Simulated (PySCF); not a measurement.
Species: C6H14NP.
Numbering: `[CH3:1][N:2]([CH3:3])[CH2:4][PH:5][CH:6]1[CH2:7][CH2:8]1`

Structure used (GFN2-xTB), in Å, numbered top down from 1:
```xyz
22
C6H14NP angstrom
C     -2.259   -1.302    0.696
N     -1.935   -0.214   -0.200
C     -2.951    0.817   -0.172
C     -0.620    0.324    0.069
P      0.696   -0.941   -0.326
C      2.072    0.245   -0.616
C      3.485   -0.268   -0.602
C      2.987    0.559    0.536
H     -1.505   -2.082    0.586
H     -2.287   -0.986    1.751
H     -3.231   -1.712    0.425
H     -3.051    1.289    0.819
H     -3.909    0.376   -0.446
H     -2.705    1.588   -0.902
H     -0.462    1.204   -0.564
H     -0.497    0.637    1.125
H      0.327   -1.052   -1.672
H      1.849    1.056   -1.304
H      3.642   -1.322   -0.432
H      4.190    0.172   -1.291
H      3.348    1.571    0.641
H      2.805    0.061    1.477
```

Definitions: NICS(0) = −σiso at the ring centroid; NICS(1) = −σiso and NICS(1)zz = −σzz at ±1 Å along the ring normal z. Level: GIAO PBE0/pcSseg-1 (PySCF, non-relativistic, gas phase) on the GFN2-xTB geometry, one conformer.

Ring bond lengths (Å), with Mayer bond orders in brackets: C6–C7 1.502 (0.95), C7–C8 1.492 (0.99), C8–C6 1.504 (0.93).

Q: What do the NICS probes read (ppm)?

A: 
```
    ring                                            type  NICS(0)  NICS(1), two faces  NICS(1)zz, two faces  rms pucker (Å)  centre to ring atoms, mean (Å)
C6–C7–C8  3-membered carbocycle; formal bonds all single    -44.7         -8.7 / -8.8         -24.1 / -22.8            0.00                            0.87
```

Q: What can be read from them?

A: 
- C6–C7–C8: mean NICS(1)zz -23.5 ppm, shielded. C6, C7, C8 have four or more neighbours, so the value isn't read as a sign of a π ring current. NICS(0) lies 36 ppm below the mean NICS(1).

Q: Give the inner angles of the rings and the Hirshfeld charges of the ring atoms.

A: 
- C6–C7–C8: C6 59.5° (-0.088 e), C7 60.3° (-0.092 e), C8 60.2° (-0.092 e); sum 180.0° against 180° for a flat convex ring.

Q: How shielded are the nuclei of the rings and their hydrogens (means over atoms taken as equivalent)?

A: 
```json
{"atoms": "C6", "environment": "sp3 carbon bound to phosphorus", "σ isotropic (ppm)": "180.5", "principal values of the symmetric part, first atom (ppm)": "146.7, 169.4, 225.3"}
{"atoms": "C7 (×2)", "environment": "three-membered-ring carbon", "σ isotropic (ppm)": "181.2", "principal values of the symmetric part, first atom (ppm)": "150.9, 178.6, 216.0"}
{"atoms": "H18", "environment": "methine hydrogen", "σ isotropic (ppm)": "30.83", "principal values of the symmetric part, first atom (ppm)": "23.1, 29.2, 40.2"}
{"atoms": "H19 (×2)", "environment": "methylene hydrogen", "σ isotropic (ppm)": "31.48", "principal values of the symmetric part, first atom (ppm)": "24.8, 28.9, 40.4"}
{"atoms": "H20 (×2)", "environment": "methylene hydrogen", "σ isotropic (ppm)": "31.03", "principal values of the symmetric part, first atom (ppm)": "24.9, 26.5, 41.7"}
```

Hardware: Intel Xeon Platinum 8259CL at 2.50 GHz, one thread, shared host with 96 logical CPUs at a one-minute load of 141. Cost: 84 s of wall time (with the writing of density and orbital grids), 0.95 GiB resident at most. This is the whole shielding run at PBE0/pcSseg-1, SCF included.
